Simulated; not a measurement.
K I, configuration [Ar] 4s1.

Calculated with a radial shooting solver on a logarithmic mesh with Libxc functionals: Dirac Kohn-Sham, LDA (Slater exchange, Perdew-Wang correlation), spin-unpolarised, spherical densities, finite nucleus; Fermi nuclear charge, rms radius 3.4349 fm.

Energy parts (eV):
total: -16342.097
kinetic: 16444.228
electron-nucleus: -38950.267
Hartree: 7029.079
exchange-correlation: -865.138

Orbitals (lengths in bohr, moments of r in powers of bohr):
1s1/2: occ. 2; eigenvalue (eV) -3511.063; <r^4> 0.0002031
2s1/2: occ. 2; eigenvalue (eV) -352.1941; <r^4> 0.05745
2p1/2: occ. 2; eigenvalue (eV) -281.8856; <r^4> 0.04843
2p3/2: occ. 4; eigenvalue (eV) -279.0012; <r^4> 0.04962
3s1/2: occ. 2; eigenvalue (eV) -35.1783; <r^4> 5.870
3p1/2: occ. 2; eigenvalue (eV) -19.0179; <r^4> 11.13
3p3/2: occ. 4; eigenvalue (eV) -18.7467; <r^4> 11.43
4s1/2: occ. 1; eigenvalue (eV) -2.4277; <r^4> 1300
4p1/2: occ. 0; eigenvalue (eV) -0.8440; <r^4> 5425
4p3/2: occ. 0; eigenvalue (eV) -0.8356; <r^4> 5514
5s1/2: occ. 0; eigenvalue (eV) -0.0706; <r^4> 257500

The highest occupied level is 4s1/2 at -2.428 eV. The density falls to 0.001 e/bohr^3 at r = 4.41 bohr. The electron density at the nucleus is 5154 e/bohr^3. Summed over all electrons, <r^2> = 47.64 bohr^2, which gives a Langevin (diamagnetic) susceptibility term of -37.7 x 10^-6 cm^3/mol.

Timing: the calculation behind this took 0.12 s (wall time) on one thread (processor not recorded).
